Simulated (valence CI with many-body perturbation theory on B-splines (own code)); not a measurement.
**Rn LV: calculated level list**

Level of theory: configuration interaction combined with many-body perturbation theory (CI+MBPT): four valence electrons over a frozen Dirac-Fock core [Ar] 3d10, a basis of 11 s, 11 p, 10 d, 8 f, 5 g, 2 h functions for each j, with the one-electron correlation potential Σ1 (screened to all orders), the two-electron term Σ2, the three-electron term Σ3, Breit, model QED; selected single and double excitations, second order for the rest, scaled by the run's own slope (own B-spline code, finite nucleus).

The last digits are not significant, and no measured levels were compared; by estimate large intervals hold to a few tenths of a per cent, small ones and those within an open d or f shell to about a per cent. Among the levels kept, up to 430 cm⁻¹ of a level comes from second order outside the variational space, and about a tenth of that is noise between levels of different J, which matters for small intervals.

Levels 136 to 180 of 182, with energies above the lowest level, (4s^2 4p1/2^2) J=0. "Leading %" is the weight of the configuration and term that name the level; weights of strongly mixed levels are sums over their largest components and can fall short. In the jj column 3d3/2^4 stands for four electrons in 3d with j = 3/2. Lifetimes count E1, E2, E3, M1 and M2 decay at the calculated energies, and are blank where another channel may lead or the interval is too uncertain; long ones can be off by a factor of two.

```
No.  Configuration  Term  J  E (Ry)  Leading %      g  Lifetime                   Leading jj
136      4s 4p2 4f   5G°  5  74.897         54  1.266   2.15 ps  4s 4p1/2 4p3/2 4f7/2 (90 %)
137      4s 4p2 4d    3P  0  75.021         57           543 fs      4s 4p3/2^2 4d5/2 (76 %)
138      4s 4p2 4f   3F°  2  75.029         12  1.259    308 fs  4s 4p1/2 4d3/2 4d5/2 (62 %)
139      4s 4p2 4d    3P  1  75.137         39  1.494    521 fs      4s 4p3/2^2 4d5/2 (96 %)
140      4s 4p2 4f   5D°  3  75.159         34  1.193    838 fs  4s 4p1/2 4p3/2 4f7/2 (51 %)
141      4s 4p2 4d    3D  3  75.214         48  1.230    699 fs      4s 4p3/2^2 4d5/2 (95 %)
142      4s 4p2 4f   3G°  5  75.232         41  1.213   1.21 ps  4s 4p1/2 4p3/2 4f5/2 (47 %)
143      4s 4p2 4f   3F°  3  75.258         27  1.087    562 fs  4s 4p1/2 4p3/2 4f5/2 (48 %)
144      4s 4p2 4f   3D°  1  75.278         22  1.031    593 fs  4s 4p1/2 4p3/2 4f5/2 (65 %)
145      4s 4p2 4f   3D°  2  75.429         24  1.077    476 fs  4s 4p1/2 4p3/2 4f5/2 (54 %)
146      4s 4p2 4f   3P°  0  75.441         57          1.50 ps  4s 4p1/2 4p3/2 4f5/2 (96 %)
147      4s 4p 4d2   5D°  4  75.556         25  1.219    574 fs  4s 4p1/2 4p3/2 4f5/2 (42 %)
148      4s 4p2 4f   3P°  1  75.594         20  1.184    315 fs  4s 4p1/2 4d3/2 4d5/2 (55 %)
149      4s 4p2 4f   3G°  3  75.673         56  0.966    520 fs  4s 4p1/2 4p3/2 4f5/2 (71 %)
150      4s 4p2 4f   3D°  2  75.685         22  1.083   1.25 ps  4s 4p1/2 4p3/2 4f7/2 (76 %)
151      4s 4p2 4f   3H°  6  75.731         60  1.225   2.92 ps  4s 4p1/2 4p3/2 4f7/2 (98 %)
152      4s 4p2 4f   3F°  4  75.751         30  1.161   1.15 ps  4s 4p1/2 4p3/2 4f7/2 (73 %)
153      4s 4p2 4d    3D  3  75.774         73  1.275    402 fs      4s 4p3/2^2 4d5/2 (98 %)
154      4s 4p2 4f   3G°  5  75.922         39  1.186   1.93 ps  4s 4p1/2 4p3/2 4f7/2 (50 %)
155      4s 4p2 4d    3F  4  76.034         61  1.177    286 fs      4s 4p3/2^2 4d5/2 (97 %)
156      4s 4p2 4f   3F°  2  76.139         59  0.768    411 fs  4s 4p1/2 4p3/2 4f5/2 (90 %)
157      4s 4p2 4d    3D  2  76.139         34  1.224    547 fs      4s 4p3/2^2 4d5/2 (92 %)
158      4s 4p2 4f   1F°  3  76.204         45  1.053   1.39 ps  4s 4p1/2 4p3/2 4f7/2 (72 %)
159      4s 4p2 4f   3F°  2  76.215         33  0.972    465 fs  4s 4p1/2 4p3/2 4f5/2 (57 %)
160      4s 4p2 4f   3H°  4  76.248         28  1.039    661 fs  4s 4p1/2 4p3/2 4f5/2 (53 %)
161      4s 4p2 4f   3D°  1  76.553         60  0.839    507 fs  4s 4p1/2 4p3/2 4f5/2 (72 %)
162      4s 4p2 4d    1D  2  76.562         39  1.150    405 fs      4s 4p3/2^2 4d5/2 (97 %)
163      4s 4p2 4f   1D°  2  76.615         45  0.981   1.28 ps  4s 4p1/2 4p3/2 4f7/2 (75 %)
164      4s 4p2 4f   3D°  3  76.669         53  1.165    464 fs  4s 4p1/2 4p3/2 4f7/2 (61 %)
165      4s 4p2 4d    3D  3  76.772         49  1.257    270 fs      4s 4p3/2^2 4d5/2 (93 %)
166      4s 4p2 4f   1P°  1  76.786         49  0.901   1.24 ps  4s 4p1/2 4p3/2 4f7/2 (65 %)
167      4s 4p2 4f   1G°  4  76.865         30  1.076    698 fs  4s 4p1/2 4p3/2 4f7/2 (66 %)
168      4s 4p2 4f   1H°  5  76.966         38  1.085    697 fs  4s 4p1/2 4p3/2 4f7/2 (88 %)
169      4s 4p2 4f   3P°  2  76.995         18  1.270    625 fs  4s 4p1/2 4p3/2 4f7/2 (47 %)
170      4s 4p2 4f   3F°  4  77.043         37  1.161    489 fs  4s 4p1/2 4p3/2 4f7/2 (81 %)
171      4s 4p2 4f   1F°  3  77.078         17  1.059    412 fs  4s 4p1/2 4p3/2 4f5/2 (36 %)
172      4s 4p2 4d    1P  1  77.189         35  1.073    252 fs      4s 4p3/2^2 4d5/2 (95 %)
173      4s 4p2 4f   3F°  3  77.268         22  1.152    509 fs  4s 4p1/2 4p3/2 4f7/2 (58 %)
174      4s 4p 4d2   3F°  4  77.476         16  1.208    535 fs      4s 4p1/2 4d5/2^2 (51 %)
175      4s 4p2 4f   3P°  2  77.686         19  1.216    670 fs      4s 4p1/2 4d5/2^2 (50 %)
176      4s 4p 4d2   3H°  5  77.827         14  1.166    755 fs      4s 4p1/2 4d5/2^2 (62 %)
177      4s 4p2 4d    1D  2  77.848         39  1.093    215 fs      4s 4p3/2^2 4d5/2 (94 %)
178      4s 4p 4d2   3P°  0  78.171         75           856 fs      4s 4p1/2 4d5/2^2 (95 %)
179      4s 4p 4d2   3F°  3  78.176         18  1.156    616 fs      4s 4p1/2 4d5/2^2 (58 %)
180      4s 4p 4d2   3F°  2  78.443         20  1.074    736 fs      4s 4p1/2 4d5/2^2 (81 %)
```

Where two levels of one J and parity lie close, their mixing, g and order are uncertain.

Run time: a run of the calculation behind this took 2.9 min on one thread of Arm Neoverse V1. The host was shared, so the time is rough.
